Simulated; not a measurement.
Reaction (formal exchange of groups at the In–N bond): `[NH2][InH][NH2]` + `C#CCOCC` → `C#[C][InH][NH2]` + `CCOCN`

Gas-phase electronic energies from the program, PBE0-D4/def2-TZVP geometries. CCSD(T)/CBS adds triple-zeta CCSD(T) − MP2 to the extrapolated MP2 energy (def2 sets, frozen cores). Functionals use def2-TZVPP. Elements past krypton have def2 core potentials. For In outer-core shells are correlated without core-valence functions, which leaves a few kJ/mol of doubt a bond. One conformer a species, not always the lowest.

Question: Is it downhill or uphill in electronic energy at CCSD(T)/CBS, and by how much? (Estimate.)

Answer: Computed: Nearly level: ΔE = +0.7 kJ/mol.

Question: What do these levels give: PBE0-D4, B2PLYP, PBE, CCSD(T)/def2-TZVPP, HF/def2-QZVPP, MP2/def2-QZVPP? (An estimate is asked.)

Answer: The calculation gave: PBE0-D4 -1.1, B2PLYP -2.1, PBE 1.7, CCSD(T)/def2-TZVPP -7.8, HF/def2-QZVPP -14.7, MP2/def2-QZVPP 2.1 kJ/mol.

Largest T1 diagnostic among the species: 0.016.

From PBE to PBE0 (25 % exact exchange), in def2-TZVPP and without D4, ΔE moves by −4.1 kJ/mol. In def2-TZVPP, CCSD(T) changes the Hartree–Fock value by +7.7 kJ/mol (the triples alone add +0.7 kJ/mol) and MP2 changes it by +12.5 kJ/mol.

Wall-clock times of runs on species here (8 to 14 atoms): PBE0-D4/def2-TZVPP single point (4 runs), 1.4 to 3.2 s each; CCSD(T)/def2-TZVPP single point (4 runs), 46 s to 13 min each. They ran on 2 to 4 threads of Arm Neoverse V1 (where recorded). Some hosts were shared with other jobs. The program was a development build.
